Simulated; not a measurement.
`C#C[CH](Cl)[SnH3]` + `C=N` → `C=[N][SnH3]` + `C#CCCl`  (ligand exchange at the Sn–C bond)

Program: an electronic-structure code. Geometries: PBE0-D4/def2-TZVP. ΔE: electronic, gas phase. CBS: MP2 limit from def2 TZ/QZ plus the TZ coupled-cluster correction, frozen cores. This one scheme is used for every species. Functionals use def2-TZVPP. B3LYP here is the variant with VWN-RPA as its local correlation; programs differ in this. Elements past krypton have def2 core potentials. For Sn outer-core shells are correlated without core-valence functions, which leaves a few kJ/mol of doubt a bond.

Problem. Is it downhill or uphill in electronic energy at CCSD(T)/CBS, and by how much? (Best estimate.)

Solution. The calculation gave: Downhill: ΔE = -6.0 kJ/mol.

Problem. What do these levels give: PBE-D4, r2SCAN-D4, B3LYP-D4, B2PLYP, r2SCAN, PBE0, HF/def2-TZVPP, MP2/def2-TZVPP, SCS-MP2/def2-TZVPP, MP2/def2-QZVPP, HF/CBS(def2), CCSD/CBS(def2)? (An estimate is asked.)

Solution. The calculation gave: PBE-D4 -6.1, r2SCAN-D4 -8.8, B3LYP-D4 -9.4, B2PLYP -12.5, r2SCAN -9.8, PBE0 -9.1, HF/def2-TZVPP -21.3, MP2/def2-TZVPP -4.0, SCS-MP2/def2-TZVPP -8.4, MP2/def2-QZVPP -4.2, HF/CBS(def2) -22.1, CCSD/CBS(def2) -7.4 kJ/mol.

Largest T1 diagnostic among the species: 0.014.

The D4 term adds +5.9 kJ/mol with B3LYP and +3.4 kJ/mol with PBE0; it sums over pairs of atoms, weighted by their polarisabilities, and B3LYP, whose exchange is more repulsive, gets the larger term. In def2-TZVPP, CCSD(T) changes the Hartree–Fock value by +15.2 kJ/mol (the triples alone add +1.5 kJ/mol) and MP2 changes it by +17.3 kJ/mol.

Wall-clock times of runs on species here (5 to 10 atoms): PBE-D4/def2-TZVPP single point (4 runs), 1.1 to 2.6 s each on 2 to 4 threads; r2SCAN-D4/def2-TZVPP single point (4 runs), 1.9 to 5.5 s each on 2 to 4 threads; CCSD(T)/def2-QZVPP single point, 21 s on 2 threads; CCSD(T)/def2-TZVPP single point (4 runs), 2.5 s to 3.1 min each on 2 to 4 threads. They ran on various Arm Neoverse and Intel Xeon processors (where recorded). Some hosts were shared with other jobs. The program was a development build.
